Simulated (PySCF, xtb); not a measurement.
Al(H)(Cl)2(MeCN) (C2H4AlCl2N), SMILES CC#N.[AlH]([Cl])[Cl] (of its parts, which are bonded in the computed structure), neutral, multiplicity 1.

GFN2-xTB (xtb 6.7.1) at its own geometry gives an orbital gap of 2.82 eV and a dipole moment of 8.62 D.

Coordinates come from a B3LYP-D3(BJ)/def2-SVP optimisation. The structure was generated by enumeration; whether it is a known compound was not checked.

Question: What does PySCF with PBE/def2-TZVP give? (Estimate from the structure and the level; the computed values follow.)

Answer: gap 4.23 eV (levels -6.61 and -2.39 eV), dipole 9.26 D.
